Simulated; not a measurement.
Values are calculated unless marked as measured or tabulated.
Np3+, configuration [Rn] 5f3 6d1 (not the ground configuration).

Level of theory: scalar-relativistic Kohn-Sham, PBE, spin-polarised, spherical densities, finite nucleus; open shells are filled with parallel spins first (spin-orbit coupling, left out, can overturn this in heavy ions); Fermi nuclear charge, rms radius 5.7436 fm (a radial shooting solver on a logarithmic mesh with Libxc functionals).

Energy parts (eV):
total: -782239.85
kinetic: 922852.35
electron-nucleus: -1980143.91
Hartree: 288115.69
exchange-correlation: -13063.97

Orbitals (lengths in bohr, moments of r in powers of bohr; <r^-3> diverges for s and p1/2; r(max) is where P^2 peaks):
| orbital | occ. | eigenvalue (eV) | <r^-3> | <r^2> | r(max) |
|---|---|---|---|---|---|
| 1s down | 1 | -119052.7 | - | 0.0002540 | 0.007973 |
| 1s up | 1 | -119052.7 | - | 0.0002540 | 0.007973 |
| 2s up | 1 | -22379.01 | - | 0.003789 | 0.04752 |
| 2s down | 1 | -22378.98 | - | 0.003789 | 0.04752 |
| 2p up | 3 | -18541.07 | 49730 | 0.003405 | 0.04071 |
| 2p down | 3 | -18541.05 | 49730 | 0.003405 | 0.04071 |
| 3s up | 1 | -5693.457 | - | 0.02426 | 0.1346 |
| 3s down | 1 | -5693.137 | - | 0.02426 | 0.1346 |
| 3p up | 3 | -4630.243 | 12110 | 0.02611 | 0.1376 |
| 3p down | 3 | -4629.909 | 12110 | 0.02611 | 0.1375 |
| 3d up | 5 | -3719.700 | 1333 | 0.02176 | 0.1125 |
| 3d down | 5 | -3719.433 | 1333 | 0.02176 | 0.1125 |
| 4s up | 1 | -1482.388 | - | 0.1117 | 0.2994 |
| 4s down | 1 | -1482.168 | - | 0.1118 | 0.2994 |
| 4p up | 3 | -1134.970 | 3203 | 0.1307 | 0.3205 |
| 4p down | 3 | -1134.787 | 3202 | 0.1307 | 0.3205 |
| 4d up | 5 | -789.5372 | 322.1 | 0.1425 | 0.3234 |
| 4d down | 5 | -789.3345 | 322.0 | 0.1425 | 0.3234 |
| 4f up | 7 | -425.4339 | 72.29 | 0.1411 | 0.2804 |
| 4f down | 7 | -425.1156 | 72.29 | 0.1410 | 0.2804 |
| 5s up | 1 | -354.1876 | - | 0.4766 | 0.6209 |
| 5s down | 1 | -353.0920 | - | 0.4753 | 0.6204 |
| 5p up | 3 | -246.1953 | 766.6 | 0.6062 | 0.6902 |
| 5p down | 3 | -244.7537 | 771.0 | 0.6040 | 0.6893 |
| 5d up | 5 | -133.3676 | 63.33 | 0.8376 | 0.7784 |
| 5d down | 5 | -131.5710 | 63.82 | 0.8340 | 0.7768 |
| 6s up | 1 | -76.9894 | - | 2.233 | 1.309 |
| 6s down | 1 | -74.9287 | - | 2.243 | 1.310 |
| 6p up | 3 | -49.9807 | 134.3 | 3.280 | 1.552 |
| 6p down | 3 | -48.1211 | 132.2 | 3.314 | 1.554 |
| 5f up | 3 | -31.6506 | 6.895 | 1.997 | 1.003 |
| 5f down | 0 | -29.6054 | 6.896 | 2.027 | 1.000 |
| 6d up | 1 | -24.5807 | 7.093 | 6.566 | 2.087 |
| 6d down | 0 | -23.1460 | 6.777 | 6.756 | 2.105 |

The highest occupied level is 6d up at -24.581 eV. The configuration is held as typed, so some empty levels lie below it. The electron density at the nucleus is 7.466e+06 e/bohr^3 (large components only).

The calculation behind this took 0.43 s of wall time on one thread (processor not recorded).
